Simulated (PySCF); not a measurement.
Isomers of C6H10NPS, mass 159.027 u with the commonest isotopes. The calculation used PBE0/pcSseg-1 in PySCF (dipole) on a GFN2-xTB geometry, gas phase. One conformer each, none proved a minimum here; rigid rotors.

Problem. Order these by out-of-plane moment Σ m c² = (Ia + Ib − Ic)/2, smallest first.
A. `[CH3:1][P:2]([CH3:3])(=[NH:4])[c:5]1[cH:6][cH:7][s:8][cH:9]1` with C1–P2–C5–C6 176°
B. `CC1=C(N(C)C)SC=P1`
C. `N(C)(c1pcc(C)s1)C`

Solution. C (5.38 u·Å²), B (30.90 u·Å²), A (63.84 u·Å²).

Problem. Order these by radius of gyration √(Σ m r²/M), smallest first.
A. `Cc1pcsc1N(C)C`
B. `[CH3:1][P:2]([CH3:3])(=[NH:4])[c:5]1[cH:6][cH:7][s:8][cH:9]1` with C1–P2–C5–C6 176°
C. `CC1=CP=C(N(C)C)S1`

Solution. A (2.135 Å), C (2.201 Å), B (2.284 Å).

Problem. Order these by rotational constant A, largest first.
A. `CC1=CP=C(N(C)C)S1`
B. `[CH3:1][P:2]([CH3:3])(=[NH:4])[c:5]1[cH:6][cH:7][s:8][cH:9]1` with C1–P2–C5–C6 176°
C. `CC1=C(N(C)C)SC=P1`

Solution. B (2457 MHz), A (2216 MHz), C (1823 MHz).

| SMILES | point group | Ia (u·Å²) | Ib (u·Å²) | Ic (u·Å²) | κ | μa (D) | μb (D) | μc (D) |
| --- | --- | --- | --- | --- | --- | --- | --- | --- |
| CP(C)(=N)c1ccsc1 | C1 | 205.72 | 687.50 | 765.54 | -0.92 | 1.49 | 2.12 | 1.22 |
| Cc1pcsc1N(C)C | C1 | 277.17 | 478.95 | 694.31 | -0.40 | 2.61 | 0.11 | 0.33 |
| Cc1cpc(N(C)C)s1 | C1 | 228.07 | 547.55 | 764.87 | -0.66 | 1.14 | 2.07 | 0.21 |
| Cc1scpc1N(C)C | C1 | 281.83 | 473.20 | 693.65 | -0.36 | 0.83 | 1.37 | 0.31 |

Time and hardware: 4 timed runs behind this (PBE0/pcSseg-1 NMR shielding; inputs of 19 atoms) needed 34 to 78 s of wall time each, on one thread of Arm Neoverse V1 (where recorded). Some hosts were shared with other jobs.
